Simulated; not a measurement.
Species: H3BO3, charge 0, singlet. H3BO3 (SMILES OB(O)O).
B3LYP-D3(BJ)/def2-TZVP local minimum from the program. One O-H points against the sense of the other two (near-planar Cs conformer), so this isn't the lowest conformer, the C3h pinwheel, whose atomisation energy is larger:
```xyz
7

O     -1.1407    -0.7840    -0.0395
B     -0.0044    -0.0313    -0.0027
O     -0.1293     1.3373     0.1242
O      1.1817    -0.7111    -0.0965
H     -1.9354    -0.2472     0.0307
H      0.6886     1.8390     0.1470
H      1.9754    -0.1731    -0.0697
```

Property: atomisation energy (electronic, to ground-state atoms), in kcal/mol. UHF or UKS for unpaired electrons; spin-orbit terms are left out. CBS(X,Y): correlation extrapolated as X^-3, Hartree-Fock from the larger set. A bracket is a step between two methods taken in the basis named. Functionals run without relativity, which enters their misses. Double hybrids freeze cores in their MP2 part. '+ core + X2C': CCSD(T) terms for core correlation (cc-pwCVTZ) and scalar relativity (cc-pVTZ-DK). For partners of very few electrons the exact lower level stands in for a higher one.

CCSD(T)/CBS(cc-pVTZ,cc-pVQZ) + [CCSDT(Q) - CCSD(T)]/cc-pVDZ + core + X2C gives 732.1 kcal/mol.

Question: How far off this value is PBE/def2-TZVPD, in which direction, and which of these levels come nearer: wB97M-V/def2-TZVPD, B2PLYP/def2-TZVPD, CCSD(T)/CBS(cc-pVTZ,cc-pVQZ) + core + X2C?

Answer: PBE gives 741.4 kcal/mol, 9.3 kcal/mol above it. Differences of the others: wB97M-V/def2-TZVPD -2.9; B2PLYP/def2-TZVPD -12.6; CCSD(T)/CBS(cc-pVTZ,cc-pVQZ) + core + X2C -0.8 kcal/mol. Nearer than PBE: wB97M-V/def2-TZVPD, CCSD(T)/CBS(cc-pVTZ,cc-pVQZ) + core + X2C.
